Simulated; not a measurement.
Program: an electronic-structure code.

Input:

```yaml
crystal:
  periodic: [false, false, false]
  atoms:
    - { symbol: Ge, position_ang: [-0.369521, -0.130519, 0.293927] }
    - { symbol: Ge, position_ang: [-0.558396, 0.205352, 2.701647] }
    - { symbol: H, position_ang: [-1.828908, -0.573359, 3.142513] }
    - { symbol: H, position_ang: [0.67499, -0.407895, 3.400351] }
    - { symbol: H, position_ang: [-0.719414, 1.703272, 3.032059] }
    - { symbol: O, position_ang: [1.050809, 0.664267, -0.504743] }
    - { symbol: H, position_ang: [1.537543, -0.022684, -1.004678] }
    - { symbol: O, position_ang: [-1.871079, 0.521469, -0.444613] }
    - { symbol: H, position_ang: [-1.741169, 0.653805, -1.404276] }
    - { symbol: O, position_ang: [-0.067699, -1.827586, -0.245624] }
    - { symbol: H, position_ang: [-0.832058, -2.404507, -0.059393] }
    - { symbol: S, position_ang: [2.705755, 2.184226, 1.955845] }
    - { symbol: H, position_ang: [2.154529, 1.632144, 0.821475] }
    - { symbol: H, position_ang: [3.373718, 1.034215, 2.244508] }
basis:
  gaussian: { orbitals: def2-SVP }
hamiltonian:
  xc: pbe
neb:
  order_check: false
  images: 5
  f_tol: 0.2
  max_iterations: 8
  final_atoms:
    - { symbol: H, position_ang: [-0.65090562, 1.3034892, 3.30396893] }
    - { symbol: H, position_ang: [2.35467555, 2.17278915, -0.67314052] }
    - { symbol: S, position_ang: [1.8736953, 1.69115328, 0.50789527] }
    - { symbol: H, position_ang: [-1.16784536, -0.8287548, 0.63059508] }
    - { symbol: O, position_ang: [-0.22433778, -0.64167297, 0.80383549] }
    - { symbol: H, position_ang: [-0.86933932, 0.96120517, -2.3177896] }
    - { symbol: O, position_ang: [-0.93503874, 1.14108195, -1.35958039] }
    - { symbol: H, position_ang: [1.97998761, -1.06941079, -1.52613817] }
    - { symbol: O, position_ang: [1.18367468, -0.60417115, -1.8457398] }
    - { symbol: H, position_ang: [-0.26606126, 0.26486232, 5.56640025] }
    - { symbol: H, position_ang: [1.21960754, -0.38083148, 3.63309842] }
    - { symbol: H, position_ang: [-1.20134157, -1.14050614, 3.70030125] }
    - { symbol: Ge, position_ang: [-0.2209078, 0.00983024, 4.03451391] }
    - { symbol: Ge, position_ang: [0.43323675, 0.35313601, -0.52922211] }
  initial_path: idpp
```

Launched with:

```bash
$ dft run input.yaml --threads 4 --pin off --max-ram 5120MiB --backend cpu --events-out ev --progress --plain --runs-dir out
```

Problem. What does the program answer?

Solution. The program refused the input.

```
Error: 12 input errors — fix all and re-run
  1. invalid value for `neb.final_atoms`: atom 0 is H but atom 0 of crystal.atoms is Ge — the final endpoint must list the same atoms in the same order
  2. invalid value for `neb.final_atoms`: atom 1 is H but atom 1 of crystal.atoms is Ge — the final endpoint must list the same atoms in the same order
  3. invalid value for `neb.final_atoms`: atom 2 is S but atom 2 of crystal.atoms is H — the final endpoint must list the same atoms in the same order
  4. invalid value for `neb.final_atoms`: atom 4 is O but atom 4 of crystal.atoms is H — the final endpoint must list the same atoms in the same order
  5. invalid value for `neb.final_atoms`: atom 5 is H but atom 5 of crystal.atoms is O — the final endpoint must list the same atoms in the same order
  6. invalid value for `neb.final_atoms`: atom 6 is O but atom 6 of crystal.atoms is H — the final endpoint must list the same atoms in the same order
  7. invalid value for `neb.final_atoms`: atom 7 is H but atom 7 of crystal.atoms is O — the final endpoint must list the same atoms in the same order
  8. invalid value for `neb.final_atoms`: atom 8 is O but atom 8 of crystal.atoms is H — the final endpoint must list the same atoms in the same order
  9. invalid value for `neb.final_atoms`: atom 9 is H but atom 9 of crystal.atoms is O — the final endpoint must list the same atoms in the same order
 10. invalid value for `neb.final_atoms`: atom 11 is H but atom 11 of crystal.atoms is S — the final endpoint must list the same atoms in the same order
 11. invalid value for `neb.final_atoms`: atom 12 is Ge but atom 12 of crystal.atoms is H — the final endpoint must list the same atoms in the same order
 12. invalid value for `neb.final_atoms`: atom 13 is Ge but atom 13 of crystal.atoms is H — the final endpoint must list the same atoms in the same order
```

Timing: the PBE/def2-SVP path search behind this (14 atoms in its input) lasted 0.03 s of wall time on 4 threads of Intel Xeon Platinum 8488C (Sapphire Rapids). The host was shared with other jobs. The program was a development build.
